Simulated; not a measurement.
Species: Ds. Configuration: [Rn] 5f14 6d9 7s1 (a chosen configuration; the ground configuration is not known).

All-electron calculation, scalar-relativistic Kohn-Sham, LDA (Slater exchange, VWN5 correlation), spin-unpolarised, spherical densities, point nucleus. Program: a radial shooting solver on a logarithmic mesh with Libxc functionals.

Energy parts (eV):
total: -1218526.82
kinetic: 1613176.72
electron-nucleus: -3250484.91
Hartree: 436193.12
exchange-correlation: -17411.75

Orbitals (lengths in bohr, moments of r in powers of bohr):
orbital,occ.,eigenvalue (eV),<r>
1s,2,-184096.0,0.01008
2s,2,-37147.71,0.04239
2p,6,-28075.83,0.04257
3s,2,-9892.688,0.1106
3p,6,-7471.419,0.1202
3d,10,-5984.242,0.1108
4s,2,-2789.043,0.2363
4p,6,-2007.140,0.2649
4d,10,-1441.351,0.2735
4f,14,-907.4621,0.2602
5s,2,-705.5599,0.4679
5p,6,-446.7229,0.5418
5d,10,-242.6211,0.6139
6s,2,-119.8675,0.9699
5f,14,-55.7554,0.7524
6p,6,-52.9584,1.229
7s,1,-8.3783,2.629
6d,9,-5.9254,1.943

The highest occupied level is 6d at -5.925 eV. The density falls to 0.001 e/bohr^3 at r = 4.43 bohr. Summed over all electrons, <r^2> = 79.41 bohr^2, which gives a Langevin (diamagnetic) susceptibility term of -62.9 x 10^-6 cm^3/mol.

Cost: the run behind this took 0.22 s of wall time on one thread of Arm Neoverse V2. The host was shared with other jobs.
